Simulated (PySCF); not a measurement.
**How the method moves the HOMO and LUMO of `N[SiH2]C1CCC1`**

C4H11NSi.
Structure used (PBE0-D3(BJ)/def2-SVP), in Å, numbered top down from 1:
```xyz
17
C4H11NSi angstrom
N      2.504    0.855    0.501
Si     1.377   -0.463    0.588
C      0.025   -0.225   -0.695
C     -1.230   -1.101   -0.440
C     -1.918    0.128    0.186
C     -0.856    1.030   -0.471
H      3.107    1.039    1.295
H      3.007    1.023   -0.364
H      0.809   -0.434    1.973
H      1.961   -1.835    0.379
H      0.474   -0.322   -1.699
H     -1.119   -1.998    0.192
H     -1.711   -1.412   -1.381
H     -1.832    0.128    1.283
H     -2.971    0.308   -0.076
H     -0.430    1.848    0.131
H     -1.209    1.456   -1.424
```

Basis pcSseg-1 throughout (PySCF), one geometry. Geometry: PBE0-D3(BJ)/def2-SVP, one conformer, isolated molecule.

Problem. How do the orbital energies, the gap and the dipole change with the method?

Solution. 
```tsv
method	kind	HOMO (eV)	LUMO (eV)	gap (eV)	μ (D)	SCF cycles
BLYP	GGA	-5.62	0.12	5.75	1.12	14
OPBE	GGA	-5.72	0.31	6.03	1.07	14
PBE	GGA	-5.75	0.07	5.81	1.11	14
B97-D	GGA	-5.76	0.21	5.97	1.08	14
KT2	GGA	-5.84	-0.10	5.74	1.05	14
KT3	GGA	-5.85	-0.05	5.80	1.04	14
LDA	LDA	-5.85	-0.14	5.72	1.13	14
BP86	GGA	-5.86	0.07	5.94	1.10	13
B3LYP	global hybrid	-6.92	0.66	7.58	1.09	13
PBE0	global hybrid	-7.16	0.94	8.10	1.07	13
mPW1PW91	global hybrid	-7.20	0.94	8.15	1.06	13
HF	Hartree–Fock	-10.52	4.01	14.54	1.06	10
```

The HOMO spans 4.90 eV, from BLYP down to HF, and the gap runs from 5.72 eV (LDA) to 14.54 eV (HF). Over the methods BLYP (0 %), OPBE (0 %), PBE (0 %), B97-D (0 %), KT2 (0 %), KT3 (0 %), LDA (0 %), BP86 (0 %), B3LYP (20 %), PBE0 (25 %), mPW1PW91 (25 %), HF (100 %), a straight line through the gap against the share of exact exchange rises by 0.87 eV for each 10 % (correlation coefficient 0.999). The dipole ranges from 1.04 D (KT3) to 1.13 D (LDA). This basis has no diffuse functions.

The vertical ΔSCF ionisation energy at wB97X-D/def2-SVPD is 9.38 eV; −ε(HOMO) comes closest to it with HF (10.52 eV).

Time and hardware: 11 timed runs behind this (inputs of 17 atoms) needed 14 s to 2.5 min of wall time each (median 29 s), on one thread (processor not recorded). Among them: HF/pcSseg-1 NMR shielding, 14 s; PBE0/pcSseg-1 NMR shielding, 18 s; KT3/pcSseg-1 NMR shielding, 28 s; LDA/pcSseg-1 NMR shielding, 33 s; OPBE/pcSseg-1 NMR shielding, 43 s; TDDFT wB97X-D/def2-SVPD, 2.5 min. The times give a sense of scale, and aren't a controlled comparison.
